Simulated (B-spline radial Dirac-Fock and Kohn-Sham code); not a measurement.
## Radiative decay of the L1 hole in Sg

System: the Sg atom, configuration [Rn] 5f14 6d4 7s2 (predicted ground configuration).

These are calculated numbers from an atomic code on a B-spline grid; the model is a relativistic independent-particle model: LDA orbitals of the hole state, radiative multipoles to third order, Auger rates from the Coulomb interaction with a continuum orbital, Dirac-Fock energies.

| line | multipole | energy (eV) | width (meV) | share (%) |
| --- | --- | --- | --- | --- |
| L1-L3 | E1 | 8901.4 | 653 | 12.5 |
| L1-M2 | E1 | 24566.8 | 1950 | 37.2 |
| L1-M3 | E1 | 26458.8 | 1040 | 19.8 |
| L1-M4 | E2 | 27183.0 | 121 | 2.32 |
| L1-M5 | E2 | 27524.6 | 178 | 3.40 |
| L1-N2 | E1 | 30599.0 | 545 | 10.4 |
| L1-N3 | E1 | 31129.8 | 369 | 7.05 |
| L1-N4 | E2 | 31479.3 | 23.2 | 0.444 |
| L1-N5 | E2 | 31569.9 | 37.5 | 0.717 |
| L1-N6 | E3 | 32030.9 | 0.642 | 0.0123 |
| L1-N7 | E3 | 32056.2 | 0.764 | 0.0146 |
| L1-O2 | E1 | 32314.5 | 152 | 2.90 |
| L1-O3 | E1 | 32456.6 | 106 | 2.03 |
| L1-O4 | E2 | 32600.5 | 5.08 | 0.0971 |
| L1-O5 | E2 | 32621.6 | 8.32 | 0.159 |
| L1-P2 | E1 | 32757.7 | 29.1 | 0.557 |
| L1-P3 | E1 | 32783.7 | 17.9 | 0.342 |

The listed lines hold 100.0 % of the radiative rate. The radiative width is 5.23 eV in the length form and 5.29 eV in the velocity form; the two differ because the transition energies are not eigenvalue differences of the potential that gave the orbitals.
